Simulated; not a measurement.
`BS[SiH2]BC`, charge 0, multiplicity 1.

(1) Give a relaxed structure at PBE0-D4/def2-TZVP. (Best estimate.)

Answers

(1) The program gave:
Z-matrix (Å, degrees):
```
Si
S 1 2.180
B 1 2.008 2 100.3
H 1 1.487 2 105.5 3 120.2
H 1 1.487 2 108.4 3 -123.4
B 2 1.772 1 101.0 3 73.7
C 3 1.549 1 124.1 2 -98.7
H 3 1.200 1 116.4 2 79.1
H 6 1.193 2 116.7 1 -179.2
H 6 1.194 2 121.7 1 1.2
H 7 1.091 3 116.3 1 15.9
H 7 1.092 3 114.5 1 146.4
H 7 1.105 3 102.9 1 -99.9
```
This is one stationary point; other conformers may exist.

Wall time of a run on this molecule (13 atoms): PBE0-D4/def2-TZVP relaxation, 2 min. It ran on 4 threads of Arm Neoverse N1. The host was shared with other jobs. The program was a development build.
